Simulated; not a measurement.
Values are calculated unless marked as measured or tabulated.
All-electron atom: Db3+ in [Rn] 5f14 6d2. Code: a radial shooting solver on a logarithmic mesh with Libxc functionals. Model: Dirac Kohn-Sham, PBE, spin-unpolarised, spherical densities, finite nucleus; open shells are shared between the two j in proportion to 2j + 1; Fermi nuclear charge, rms radius 5.96 fm (estimated from 0.836 A^(1/3) + 0.57 fm).

Unscreened Slater integrals over Kohn-Sham orbitals (hartree). Large and small components are both included.

integral            value
F0(6d5/2,6d5/2)   0.42692
F2(6d5/2,6d5/2)   0.22877
F4(6d5/2,6d5/2)   0.15282
F0(6d5/2,6d3/2)   0.43779
F2(6d5/2,6d3/2)   0.23385
G2(6d5/2,6d3/2)   0.23304
G4(6d5/2,6d3/2)   0.15573
F0(6d5/2,5f7/2)   0.53204
F2(6d5/2,5f7/2)   0.15721
F4(6d5/2,5f7/2)  0.078823
G1(6d5/2,5f7/2)  0.067356
G3(6d5/2,5f7/2)  0.055132
G5(6d5/2,5f7/2)  0.042863
F0(6d5/2,5f5/2)   0.53378
F2(6d5/2,5f5/2)   0.15295
F4(6d5/2,5f5/2)  0.075496
G1(6d5/2,5f5/2)  0.061005
G3(6d5/2,5f5/2)  0.051064
G5(6d5/2,5f5/2)  0.039996
F0(6d3/2,6d3/2)   0.44979
F2(6d3/2,6d3/2)   0.24069
F0(6d3/2,5f7/2)   0.55743
F2(6d3/2,5f7/2)   0.17435
G3(6d3/2,5f7/2)  0.065557
G5(6d3/2,5f7/2)  0.050536
F0(6d3/2,5f5/2)   0.55943
F2(6d3/2,5f5/2)   0.16989
G1(6d3/2,5f5/2)  0.074954
G3(6d3/2,5f5/2)  0.060902
F0(5f7/2,5f7/2)   0.99678
F2(5f7/2,5f7/2)   0.49889
F4(5f7/2,5f7/2)   0.32816
F6(5f7/2,5f7/2)   0.24201
F0(5f7/2,5f5/2)    1.0105
F2(5f7/2,5f5/2)   0.50587
F4(5f7/2,5f5/2)   0.33292
G2(5f7/2,5f5/2)   0.50474
G4(5f7/2,5f5/2)   0.33231
G6(5f7/2,5f5/2)   0.24517
F0(5f5/2,5f5/2)    1.0248
F2(5f5/2,5f5/2)   0.51363
F4(5f5/2,5f5/2)   0.33834

Run time: the run behind this needed 0.27 s of wall time on one thread (processor not recorded).
